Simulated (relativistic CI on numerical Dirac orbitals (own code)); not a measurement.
Lv¹¹⁰⁺: sensitivity of the levels to the model

Base calculation: Dirac-Coulomb-Breit CI, separate exchange-only KLI orbitals for each configuration, model QED (radiative potential, 1s self-energy scaled to tabulated hydrogen-like ionisation energies up to Z = 110 and extrapolated), unscaled Slater integrals.

Configuration list (outside the closed core 1s2): 2s2 2p2, 2s 2p3, 2p4, 2s2 2p 3s, 2s2 2p 3p, 2s2 2p 3d, 2p3 3s, 2s 2p2 3s, 2p3 3p, 2s2 2p 4s, 2p3 3d, 2s2 2p 4p, 2s2 3s2, 2s 2p2 3p, 2s2 2p 4d, 2s2 2p 4f. Levels of other configurations are missing.

Variants: (1) Breit term removed; (2) one mean potential for all configurations. Shifts of the energy above 2s2 2p2 3P_0, in eV, for the lowest level and the first level of each name with at least 55 % of one term (blank where a level changes its place among those of its configuration and J or its character, or is not in the variant):

```csv
Level,Base,Δ(1),Δ(2)
2s2 2p2 3P_0,0.0,0.0,0.0
2s2 2p2 3P_1,13771.9,+166.7,+0.4
2s2 2p2 1D_2,13778.0,+199.6,+0.4
2s2 2p2 3P_2,27721.2,+316.4,+0.7
2s2 2p2 1S_0,27849.9,+278.1,+0.7
2s 2p3 3D°_3,28079.9,+280.2,+0.8
2s 2p3 3P°_0,28260.4,+177.3,+0.8
2s 2p3 1D°_2,28290.2,+238.3,+0.8
2p4 3P_2,28834.4,+104.9,+1.9
2p4 1S_0,28964.6,+66.3,+1.9
2s2 2p 3s 3P°_0,34062.2,+211.2,-5.8
2s2 2p 3s 3P°_1,34062.6,+221.9,-5.7
2s2 2p 3p 3D_1,34184.4,+196.9,-4.7
2s2 2p 3p 3P_0,34326.9,+169.7,-4.7
2s 2p2 3s 3P_0,34656.2,+81.7,-7.1
2s2 2p 3d 3F°_2,38415.8,+235.1,-6.4
2p4 3P_1,42730.0,+241.8,+1.5
2p4 1D_2,42736.3,+274.6,+1.4
2s2 2p 4s 3P°_1,45358.2,+237.8,-6.4
2s2 2p 4s 3P°_0,45359.4,+233.8,-6.4
2s2 2p 4p 3D_1,45406.8,+228.5,-5.9
2s2 2p 4p 3P_0,45459.2,+218.6,-6.2
```

At this charge energies of transitions that change n are usually good to better than 1 %, and those within a shell (Δn = 0) to a few per cent.

Ionisation energy from the two ground configurations alone: base 58221 eV; Breit term removed 58474.1 eV.

LS names give the leading component of a level, which can be under half, so a name can repeat, a term be missing and a line seem to break the LS rules.

Timing: 3 timed runs behind this took 0.29 to 0.87 s of wall time each, on one thread (processor not recorded).
